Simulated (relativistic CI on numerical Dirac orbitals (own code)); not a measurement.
# Sensitivity of the levels of Cm⁴⁹⁺ to α and to the nuclear radius

These numbers are calculated, not measured: Dirac-Coulomb-Breit CI, separate exchange-only KLI orbitals for each configuration, derivatives by finite differences, unscaled Slater integrals, QED left out (own radial code, finite nucleus).

CI space (outside the closed core [Ar] 3d10): 4s²4p⁶4d¹⁰4f, 4s²4p⁶4d⁹4f², 4s²4p⁵4d¹⁰4f², 4s²4p⁶4d¹⁰5s, 4s²4p⁶4d¹⁰5p, 4s4p⁶4d¹⁰4f², 4s²4p⁶4d⁹4f5s, 4s²4p⁶4d¹⁰5d. Levels of other configurations are missing.

With x = (α/α₀)² − 1 an excitation energy changes as ω = ω₀ + qx; K = 2q/ω₀ is the relative enhancement. Terms are leading LS components, so labels can repeat. The field-shift factor is F = δν/δ⟨r²⟩ for the transition from the lowest level.

Lowest level 4s²4p⁶4d¹⁰4f ²F°5/2.

```tsv
Level	ω₀ (cm⁻¹)	q (cm⁻¹)	F (GHz/fm²)
4s²4p⁶4d¹⁰4f ²F°7/2	157926	148300	19.1
4s²4p⁶4d⁹4f² ⁴F3/2	2447188	31340	125
4s²4p⁶4d⁹4f² ⁴F5/2	2448175	22600	125
4s²4p⁶4d⁹4f² ⁴G7/2	2477344	24640	126
4s²4p⁶4d⁹4f² ²K13/2	2496191	13810	126
4s²4p⁶4d⁹4f² ⁴H9/2	2512039	19130	126
4s²4p⁶4d⁹4f² ⁴F5/2	2520796	27010	127
4s²4p⁶4d⁹4f² ⁴I11/2	2528140	16480	126
4s²4p⁶4d⁹4f² ⁴D3/2	2550637	34150	128
4s²4p⁶4d⁹4f² ⁴G7/2	2555805	24830	128
4s²4p⁶4d⁹4f² ⁴P1/2	2572228	34980	127
4s²4p⁶4d⁹4f² ²H9/2	2584044	22930	129
4s²4p⁶4d⁹4f² ⁴F7/2	2595929	165700	143
```

At this charge energies of transitions that change n are usually good to better than 1 %, and those within a shell (Δn = 0) to a few per cent.

**Question.** Which transition from the lowest level has the largest |K|?

**Answer.** 4s²4p⁶4d¹⁰4f ²F°7/2 at 157926 cm⁻¹, K = 1.88.
